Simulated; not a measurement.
Program: an electronic-structure code. Geometries: PBE0-D4/def2-TZVP. ΔE: electronic, gas phase. CBS: MP2 limit from def2 TZ/QZ plus the TZ coupled-cluster correction, frozen cores. This one scheme is used for every species. Functionals use def2-TZVPP. B3LYP here is the variant with VWN-RPA as its local correlation; programs differ in this. HSE06 is defined as in plane-wave codes. Each species was taken in one conformer, which may not be the lowest.

Consider the formal exchange of groups at the Si–O bond: `O[SiH2]N[SiH2]F` + CH₄ → `C[SiH2]N[SiH2]F` + H₂O.

```json
{"level": "LDA (SPW92)", "ΔE (kJ/mol)": "104.7", "difference from CCSD(T)/CBS": "-3.1"}
{"level": "PBE-D4", "ΔE (kJ/mol)": "101.7", "difference from CCSD(T)/CBS": "-6.1"}
{"level": "revPBE-D4", "ΔE (kJ/mol)": "99.3", "difference from CCSD(T)/CBS": "-8.5"}
{"level": "BLYP-D4", "ΔE (kJ/mol)": "111.1", "difference from CCSD(T)/CBS": "3.3"}
{"level": "r2SCAN-D4", "ΔE (kJ/mol)": "112.3", "difference from CCSD(T)/CBS": "4.5"}
{"level": "B97M-V", "ΔE (kJ/mol)": "114.9", "difference from CCSD(T)/CBS": "7.1"}
{"level": "PBE0-D4", "ΔE (kJ/mol)": "103.1", "difference from CCSD(T)/CBS": "-4.7"}
{"level": "B3LYP-D4", "ΔE (kJ/mol)": "112.5", "difference from CCSD(T)/CBS": "4.7"}
{"level": "r2SCAN0-D4", "ΔE (kJ/mol)": "111.6", "difference from CCSD(T)/CBS": "3.8"}
{"level": "HSE06-D4", "ΔE (kJ/mol)": "103.1", "difference from CCSD(T)/CBS": "-4.7"}
{"level": "BHLYP-D4", "ΔE (kJ/mol)": "116.7", "difference from CCSD(T)/CBS": "8.9"}
{"level": "CAM-B3LYP-D4", "ΔE (kJ/mol)": "115.8", "difference from CCSD(T)/CBS": "8.0"}
{"level": "ωB97X-V", "ΔE (kJ/mol)": "110.3", "difference from CCSD(T)/CBS": "2.5"}
{"level": "ωB97M-V", "ΔE (kJ/mol)": "110.3", "difference from CCSD(T)/CBS": "2.5"}
{"level": "B2PLYP", "ΔE (kJ/mol)": "116.2", "difference from CCSD(T)/CBS": "8.4"}
{"level": "PBE-QIDH", "ΔE (kJ/mol)": "108.9", "difference from CCSD(T)/CBS": "1.1"}
{"level": "revPBE", "ΔE (kJ/mol)": "103.6", "difference from CCSD(T)/CBS": "-4.2"}
{"level": "BLYP", "ΔE (kJ/mol)": "115.9", "difference from CCSD(T)/CBS": "8.1"}
{"level": "r2SCAN", "ΔE (kJ/mol)": "113.2", "difference from CCSD(T)/CBS": "5.4"}
{"level": "PBE0", "ΔE (kJ/mol)": "105.5", "difference from CCSD(T)/CBS": "-2.3"}
{"level": "r2SCANh", "ΔE (kJ/mol)": "112.9", "difference from CCSD(T)/CBS": "5.1"}
{"level": "r2SCAN0", "ΔE (kJ/mol)": "112.6", "difference from CCSD(T)/CBS": "4.8"}
{"level": "HSE06", "ΔE (kJ/mol)": "105.3", "difference from CCSD(T)/CBS": "-2.5"}
{"level": "BHLYP", "ΔE (kJ/mol)": "120.1", "difference from CCSD(T)/CBS": "12.3"}
{"level": "CAM-B3LYP", "ΔE (kJ/mol)": "118.2", "difference from CCSD(T)/CBS": "10.4"}
{"level": "LC-ωPBE", "ΔE (kJ/mol)": "107.4", "difference from CCSD(T)/CBS": "-0.4"}
{"level": "RPA@PBE/def2-TZVPP", "ΔE (kJ/mol)": "109.0", "difference from CCSD(T)/CBS": "1.2"}
{"level": "HF/def2-SVP", "ΔE (kJ/mol)": "116.0", "difference from CCSD(T)/CBS": "8.2"}
{"level": "MP2/def2-SVP", "ΔE (kJ/mol)": "110.7", "difference from CCSD(T)/CBS": "2.9"}
{"level": "CCSD/def2-SVP", "ΔE (kJ/mol)": "109.0", "difference from CCSD(T)/CBS": "1.2"}
{"level": "CCSD(T)/def2-SVP", "ΔE (kJ/mol)": "108.3", "difference from CCSD(T)/CBS": "0.5"}
{"level": "HF/def2-TZVPP", "ΔE (kJ/mol)": "125.3", "difference from CCSD(T)/CBS": "17.5"}
{"level": "MP2/def2-TZVPP", "ΔE (kJ/mol)": "111.7", "difference from CCSD(T)/CBS": "3.9"}
{"level": "CCSD(T)/def2-TZVPP", "ΔE (kJ/mol)": "110.2", "difference from CCSD(T)/CBS": "2.4"}
{"level": "HF/def2-QZVPP", "ΔE (kJ/mol)": "125.6", "difference from CCSD(T)/CBS": "17.8"}
{"level": "MP2/def2-QZVPP", "ΔE (kJ/mol)": "110.4", "difference from CCSD(T)/CBS": "2.6"}
{"level": "SCS-MP2/def2-QZVPP", "ΔE (kJ/mol)": "113.5", "difference from CCSD(T)/CBS": "5.7"}
{"level": "HF/CBS(def2)", "ΔE (kJ/mol)": "125.7", "difference from CCSD(T)/CBS": "17.9"}
{"level": "MP2/CBS(def2)", "ΔE (kJ/mol)": "109.3", "difference from CCSD(T)/CBS": "1.5"}
{"level": "CCSD/CBS(def2)", "ΔE (kJ/mol)": "109.1", "difference from CCSD(T)/CBS": "1.3"}
{"level": "CCSD(T)/CBS", "ΔE (kJ/mol)": "107.8", "difference from CCSD(T)/CBS": "0"}
```

Largest T1 diagnostic among the species: 0.012.

The D4 term adds −3.9 kJ/mol with B3LYP and −2.3 kJ/mol with PBE0; it sums over pairs of atoms, weighted by their polarisabilities, and B3LYP, whose exchange is more repulsive, gets the larger term. Leaving LDA and LC-ωPBE aside and taking each functional with its dispersion term where it has one, the values spread over 17.4 kJ/mol, from revPBE-D4 to BHLYP-D4.

CCSD(T)/CBS has its own doubt, a few kJ/mol and more with outer-core shells, so smaller differences from it don't rank the levels.

Wall times of runs on species here (3 to 13 atoms): BLYP-D4/def2-TZVPP single point (4 runs), 0.2 to 2.3 s each; BHLYP-D4/def2-TZVPP single point (4 runs), 0.25 to 3.5 s each; CCSD(T)/def2-SVP single point (4 runs), 0.15 to 6 s each; B97M-V/def2-TZVPP single point (4 runs), 0.55 to 9.5 s each; wB97M-V/def2-TZVPP single point (4 runs), 0.55 to 13 s each; PBE0-D4/def2-TZVP vibrational analysis (4 runs), 0.8 s to 2.5 min each. They ran on 2 to 4 threads of Arm Neoverse V1 or Intel Xeon Platinum 8581C (where recorded). Some hosts were shared, and the program was a development build.
